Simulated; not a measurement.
Ionisation of the mendelevium ion Md69+, [Ar] 3d10 4s2 4p2, to [Ar] 3d10 4s2 4p1 as the strength of local exchange is varied. Calculated with a radial shooting solver on a logarithmic mesh with Libxc functionals: scalar-relativistic Kohn-Sham, Slater X-alpha exchange (alpha = 2/3 is LDA exchange), no correlation, spin-polarised, spherical densities, finite nucleus; open shells are filled with parallel spins first (spin-orbit coupling, left out, can overturn this in heavy ions); Fermi nuclear charge, rms radius 5.89 fm (estimated from 0.836 A^(1/3) + 0.57 fm).

| alpha | E(Md69+) (hartree) | exchange (hartree) | IE (eV) | -e of the level emptied (eV) | <r> of it (bohr) |
|---|---|---|---|---|---|
| 0.596 | -31176.3348 | -316.9462 | 5192.1 | 5153.3 (4p) | 0.2637 |
| 0.667 | -31214.6379 | -355.0293 | 5204.8 | 5166.3 (4p) | 0.2633 |
| 0.693 | -31228.6733 | -368.9926 | 5209.4 | 5171.1 (4p) | 0.2631 |
| 0.804 | -31288.6477 | -428.7101 | 5229.3 | 5191.4 (4p) | 0.2626 |
| 0.842 | -31309.1996 | -449.1930 | 5236.1 | 5198.4 (4p) | 0.2623 |
| 1.016 | -31403.4362 | -543.2378 | 5267.4 | 5230.5 (4p) | 0.2614 |

NIST Atomic Spectra Database: 5580 +/- 50 eV (theoretical). The central value is not met in this range of alpha. Open shells are spherical and high-spin; term and fine-structure splittings are not resolved. Spin-orbit splitting is averaged out at the scalar-relativistic level.

Cost: 12 timed runs behind this took 0.15 s of wall time each, on one thread (processor not recorded).
